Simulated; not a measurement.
Total energies of C₂H₇AlS.

| atom | x (Å) | y (Å) | z (Å) |
| --- | --- | --- | --- |
| C1 | -0.0164 | 0.1222 | -1.6716 |
| S2 | -0.2402 | -1.1091 | -0.3781 |
| C3 | -0.9562 | -0.0676 | 0.9674 |
| Al4 | 0.9436 | -0.0603 | 1.4631 |
| H5 | 0.6148 | -0.3218 | -2.4410 |
| H6 | 0.4729 | 1.0112 | -1.2731 |
| H7 | -0.9864 | 0.3806 | -2.0973 |
| H8 | -1.6527 | -0.6937 | 1.5232 |
| H9 | -1.4824 | 0.7756 | 0.5244 |
| H10 | 1.4371 | -1.1101 | 2.5427 |
| H11 | 1.8660 | 1.0729 | 0.8403 |

The species carries charge 0 and has multiplicity 1. The bonds changed during the relaxation, so this is another structure than the one it started from. The structure was optimised at the PBE0-D4/def2-TZVP level. It is one conformer, not always the lowest. Basis def2-TZVPP.

RPA on PBE orbitals: Hartree–Fock energy of these orbitals -719.24491 Eh, correlation -1.08909 Eh (frozen core).

```json
{"functional": "LDA (SPW92)", "energy without D4 (Eh)": "-717.88293", "D4 term (kJ/mol)": "–"}
{"functional": "PBE", "energy without D4 (Eh)": "-720.65686", "D4 term (kJ/mol)": "-23.7"}
{"functional": "revPBE", "energy without D4 (Eh)": "-720.93368", "D4 term (kJ/mol)": "-70.7"}
{"functional": "BLYP", "energy without D4 (Eh)": "-721.02952", "D4 term (kJ/mol)": "-52.2"}
{"functional": "r2SCAN", "energy without D4 (Eh)": "-720.97956", "D4 term (kJ/mol)": "-5.6"}
{"functional": "B97M-V", "energy without D4 (Eh)": "-720.93504", "D4 term (kJ/mol)": "–"}
{"functional": "PBE0", "energy without D4 (Eh)": "-720.72979", "D4 term (kJ/mol)": "-20.0"}
{"functional": "B3LYP", "energy without D4 (Eh)": "-721.13173", "D4 term (kJ/mol)": "-38.4"}
{"functional": "r2SCANh", "energy without D4 (Eh)": "-720.97306", "D4 term (kJ/mol)": "-6.0"}
{"functional": "r2SCAN0", "energy without D4 (Eh)": "-720.96424", "D4 term (kJ/mol)": "-6.7"}
{"functional": "HSE06 (plane-wave form)", "energy without D4 (Eh)": "-720.71094", "D4 term (kJ/mol)": "-18.6"}
{"functional": "BHLYP", "energy without D4 (Eh)": "-721.02800", "D4 term (kJ/mol)": "-30.2"}
{"functional": "CAM-B3LYP", "energy without D4 (Eh)": "-721.04832", "D4 term (kJ/mol)": "-20.3"}
{"functional": "LC-ωPBE", "energy without D4 (Eh)": "-720.84020", "D4 term (kJ/mol)": "–"}
{"functional": "ωB97X-V", "energy without D4 (Eh)": "-720.96309", "D4 term (kJ/mol)": "–"}
{"functional": "ωB97M-V", "energy without D4 (Eh)": "-720.99119", "D4 term (kJ/mol)": "–"}
{"functional": "B2PLYP", "energy without D4 (Eh)": "-720.75851", "D4 term (kJ/mol)": "–"}
{"functional": "PBE-QIDH", "energy without D4 (Eh)": "-720.54572", "D4 term (kJ/mol)": "–"}
```

B3LYP takes the VWN-RPA correlation (the form of Gaussian; ORCA's B3LYP/G). HSE06 is the plane-wave form, built on full-range PBE exchange. The double hybrids freeze the cores in their second-order part.

LC-ωPBE has ω = 0.4 bohr⁻¹.

Wall times of runs on this molecule (11 atoms): PBE0-D4/def2-TZVPP single point, 2.1 s; LC-wPBE/def2-TZVPP single point, 2.3 s; wB97X-V/def2-TZVPP single point, 4.9 s; wB97M-V/def2-TZVPP single point, 7 s; PBE0-D4/def2-TZVP relaxation, 20 s; PBE0-D4/def2-TZVP vibrational analysis, 2.1 min. They ran on 4 threads (processor not recorded). The program was a development build.
